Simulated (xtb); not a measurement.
Intended: Cl5Ta (SMILES [Cl][Ta]([Cl])([Cl])([Cl])[Cl]), singlet, at a GFN2-xTB geometry (such geometries of metal compounds can be far from the true shape), atoms displaced at random by about 0.06 Å a coordinate, GFN2-xTB (xtb).

Here is a job for xtb.
```
$ xtb mol.xyz --gfn 2 --chrg 0 --uhf 0 --opt --alpb acetoone --json

# file mol.xyz
6

Ta     0.00631760     0.10440670    -0.03051176
Cl     1.68857441    -0.59792184     1.61266223
Cl    -1.61288176     0.59591912    -1.51386159
Cl     0.38220035     2.21105214     0.59102280
Cl     1.23288888    -0.98715319    -1.65508012
Cl    -1.51535691    -1.25630477     1.14558856
```

It wrote (shortened):

```
   ID    Z sym.   atoms
    1   73 Ta     1
    2   17 Cl     2-6

           -------------------------------------------------
          |                Calculation Setup                |
           -------------------------------------------------

########################################################################
[ERROR] Program stopped due to fatal error
-2- Could not setup defaults
-1- solv_model_loadInternalParam: solvent: 'acetoone' is not parametrized
########################################################################
```

Problem. Why isn't this the intended calculation, and what should change?

Solution. The solvent name is misspelt. The program stops before any SCF cycle: `-1- solv_model_loadInternalParam: solvent: 'acetoone' is not parametrized`. Mend: a solvent from the ALPB list, or none as in the mended run.
```diff
-$ xtb mol.xyz --gfn 2 --chrg 0 --uhf 0 --opt --alpb acetoone --json
+$ xtb mol.xyz --gfn 2 --chrg 0 --uhf 0 --opt --json
```
The mended run converges to -25.00605 Eh.
